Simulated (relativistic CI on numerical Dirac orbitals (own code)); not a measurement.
## Pa57+: sensitivity of the levels to the model

Base calculation: Dirac-Coulomb-Breit CI, KLI orbitals optimised for each configuration, model QED (radiative potential, 1s self-energy scaled to tabulated hydrogen-like ionisation energies), unscaled Slater integrals.

Configuration list (outside the closed core [Ar] 3d10): 4s²4p⁴, 4s4p⁵, 4s²4p³4d, 4p⁶, 4s²4p³4f, 4s4p⁴4d, 4s4p⁴4f, 4s²4p²4d4f, 4p⁵4d, 4s4p³4d², 4p⁵4f, 4p⁴4d², 4p³4d³, 4p³4d²4f. Double excitations out of closed p, d and f shells are left out; levels of such configurations are missing from the list, as are those of other unlisted configurations, and high levels can miss mixing partners.

Variants: (1) valence Slater integrals scaled by 0.9; (2) Breit term removed; (3) non-relativistic limit. Shifts of the energy above 4s²4p⁴ ³P2, in eV, for the lowest level and the first level of each name with at least 55 % of one term (blank where a level changes its place among those of its configuration and J or its character, or is not in the variant):

| Level | Base | Δ(1) | Δ(2) | Δ(3) |
| --- | --- | --- | --- | --- |
| 4s²4p⁴ ³P2 | 0.000 | 0.000 | 0.000 | 0.000 |
| 4s²4p⁴ ¹S0 | 13.598 | -1.395 | -0.154 |  |
| 4s²4p³4d ³P°0 | 217.835 | +0.713 | +0.686 |  |
| 4s²4p⁴ ³P1 | 285.993 | +0.416 | +2.787 | -285.993 |
| 4s²4p⁴ ¹D2 | 291.941 | -0.165 | +2.893 | -282.916 |
| 4s4p⁵ ³P°2 | 434.926 | +2.108 | +0.669 | -318.928 |
| 4s²4p³4f ³D1 | 535.647 | -0.268 | +2.490 |  |
| 4s²4p³4d ³G°5 | 562.876 | +0.929 | +5.170 | -359.341 |
| 4s²4p⁴ ³P0 | 583.194 | -0.185 | +5.547 |  |
| 4s4p⁴4d ³D1 | 669.306 | -0.151 | +1.163 |  |
| 4s4p⁴4d ³P0 | 675.479 | -0.121 | +1.319 |  |
| 4s4p⁴4d ⁵F5 | 702.915 | +2.186 | +2.644 | -394.380 |
| 4s4p⁵ ³P°0 | 723.264 | +2.327 | +3.480 | -607.266 |

At this charge energies of transitions that change n are usually good to better than 1 %, and those within a shell (Δn = 0) to a few per cent.

Ionisation energy from the two ground configurations alone: base 3636.52 eV; Breit term removed 3640.37 eV. The NIST ASD value (theoretical) is 3637 eV.

LS names give the leading component of a level, which can be under half, so a name can repeat, a term be missing and a line seem to break the LS rules.

Timing: 4 timed runs behind this took 2.3 to 3 s of wall time each, on one thread of Intel Xeon Platinum 8488C (Sapphire Rapids). The hosts were shared with other jobs.
